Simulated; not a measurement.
Cd43+, 5 electrons, occupied as [He] 2s2 2p1.

All-electron calculation, scalar-relativistic Kohn-Sham, exchange-only PBE, spin-unpolarised, spherical densities, finite nucleus; Fermi nuclear charge, rms radius 4.6087 fm. Program: a radial shooting solver on a logarithmic mesh with Libxc functionals.

Energy parts (hartree):
part                   energy
total             -3155.95653
kinetic            3345.71597
electron-nucleus  -6615.40138
Hartree             160.08354
exchange            -46.35466

Orbitals (lengths in bohr, moments of r in powers of bohr; <r^-3> diverges for s and p1/2):
1s: occ. 2; eigenvalue (hartree) -1115.726
2s: occ. 2; eigenvalue (hartree) -262.6678
2p: occ. 1; eigenvalue (hartree) -251.9197; <r^-3> 4672

The highest occupied level is 2p at -6855.1 eV. The density falls to 0.001 e/bohr^3 at r = 0.44 bohr. Summed over all electrons, <r^2> = 0.05275 bohr^2, which gives a Langevin (diamagnetic) susceptibility term of -0.0418 x 10^-6 cm^3/mol. The electron density at the nucleus is 1.629e+05 e/bohr^3 (large components only).

The run behind this took 0.03 s of wall time on one thread (processor not recorded).
